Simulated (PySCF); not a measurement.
# From computed data to an observable: chemical shift, span and skew from a shielding tensor

Ga(H)(OH)2(NH3) (GaH6NO2), SMILES N.[OH][GaH][OH] (of its parts, which are bonded in the computed structure), neutral, multiplicity 1. Atoms are numbered in the order given.

```xyz
10

Ga    -0.3042    -0.1342     0.2747
H     -1.4621    -1.1224     0.6495
O      1.3918    -0.3150     0.9429
H      1.4309    -0.5885     1.8697
O     -0.7314     1.5873    -0.1565
H     -0.0797     2.2075     0.2022
N      0.3793    -0.6388    -1.6596
H     -0.0397    -1.4321    -2.1489
H      1.3808    -0.8156    -1.5336
H      0.2620     0.2047    -2.2281
```

Coordinates come from a TPSSh-D3(BJ)/def2-SVP optimisation. The structure was generated by enumeration; whether it is a known compound was not checked. Other conformers were not sampled.

GIAO shieldings from PBE/pcSseg-1 (PySCF), non-relativistic, no solvent. The symmetric part of the tensor of N7 has the principal values 201.1, 221.8, 227.9 ppm. The same nucleus in NH3 has σ = 267.0 ppm at this level (PySCF, at its B3LYP-D3(BJ)/def2-TZVP geometry).

**Question.** Work out the isotropic shielding, the ¹⁵N shift against NH3, the span and the skew.

**Answer.** 
σ(iso) = (σ11 + σ22 + σ33)/3 = 216.9 ppm. δ = σ(ref) − σ(iso) = 267.0 − (216.9) = 50.1 ppm.
Span Ω = σ33 − σ11 = 26.8 ppm. Skew κ = 3(σ(iso) − σ22)/Ω = -0.54. Tumbling in solution averages the tensor to δ; in a static solid the shielding alone would spread this spin-1/2 line over Ω.
